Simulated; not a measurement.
Reactions of `CC(=O)[O][Ge]([F])([F])[F]`.

Calculated with an electronic-structure code (gas phase, PBE0-D4/def2-TZVP geometries, no zero-point term in ΔE). CBS: MP2 limit from def2 TZ/QZ plus the TZ coupled-cluster correction, frozen cores. This one scheme is used for every species. DFT in def2-TZVPP. B3LYP here is the variant with VWN-RPA as its local correlation; programs differ in this. def2 core potentials past Kr. For Br, Ge, I outer-core shells are correlated without core-valence functions, which leaves a few kJ/mol of doubt a bond. Scalar relativity is left out up to krypton. One conformer a species, not always the lowest. Close contacts that the SMILES don't draw, and that count in the energies: Ge···O 2.15 Å in `CC(=O)[O][Ge]([F])([F])[F]`.

| reaction | ωB97X-V (kJ/mol) | HF/CBS(def2) (kJ/mol) | r2SCAN-D4 (kJ/mol) | B3LYP-D4 (kJ/mol) | CCSD(T)/CBS(def2) (kJ/mol) |
| --- | --- | --- | --- | --- | --- |
| `CC(=O)[O][Ge]([F])([F])[F]` + HCl → `CC(=O)Cl` + `[OH][Ge]([F])([F])[F]` | 40 | 31 | 36 | 27 | 33 |
| `CC(=O)[O][Ge]([F])([F])[F]` + H₂ → `[F][GeH]([F])[F]` + `CC(=O)O` | 5 | -23 | 14 | -2 | 6 |
| `CC(=O)[O][Ge]([F])([F])[F]` + `COB(C)F` → `C[O][Ge]([F])([F])[F]` + `CB(F)OC(C)=O` | 25 | 1 | 32 | 19 | 23 |
| `CC(=O)[O][Ge]([F])([F])[F]` + `C#CB(C)F` → `C#[C][Ge]([F])([F])[F]` + `CB(F)OC(C)=O` | -46 | -68 | -37 | -52 | -51 |
| `CC(=O)[O][Ge]([F])([F])[F]` + `CBF` → `[F][Ge]([F])([F])[F]` + `CBOC(C)=O` | 21 | -3 | 26 | 16 | 19 |
| `CC(=O)[O][Ge]([F])([F])[F]` + `F[SiH](F)[GeH3]` → `[F][Ge]([F])([F])[GeH3]` + `CC(=O)O[SiH](F)F` | -108 | -132 | -106 | -123 | -114 |
| `CC(=O)[O][Ge]([F])([F])[F]` + `CC(=O)Br` → `[F][Ge]([F])([F])[Br]` + `CC(=O)OC(C)=O` | -28 | -54 | -13 | -26 | -20 |
| `CC(=O)[O][Ge]([F])([F])[F]` + `NBF` → `[NH2][Ge]([F])([F])[F]` + `CC(=O)OBF` | 26 | 0 | 35 | 22 | 22 |
| `CC(=O)[O][Ge]([F])([F])[F]` + CH₃NH₂ → `CNC(C)=O` + `[OH][Ge]([F])([F])[F]` | -23 | -36 | -22 | -32 | -26 |
| `CC(=O)[O][Ge]([F])([F])[F]` + `[GeH3][I]` → `[F][Ge]([F])([F])[I]` + `CC(=O)[O][GeH3]` | 8 | 4 | 12 | -2 | 8 |

Largest T1 diagnostic: 0.015, for `CC(=O)OC(C)=O`.

Wall times of runs on species here (2 to 13 atoms): PBE0-D4/def2-TZVPP single point (29 runs), 0.05 to 24 s each on 2 to 4 threads, plus one NVIDIA H100 GPU for 4 of the runs; PBE0-D4/def2-TZVP vibrational analysis (26 runs), 0.15 s to 3.2 min each on 2 to 4 threads, plus one NVIDIA H100 GPU for 3 of the runs. They ran on various AMD EPYC, Arm Neoverse and Intel Xeon processors (where recorded). Some hosts and some GPUs were shared with other jobs. The program was a development build.
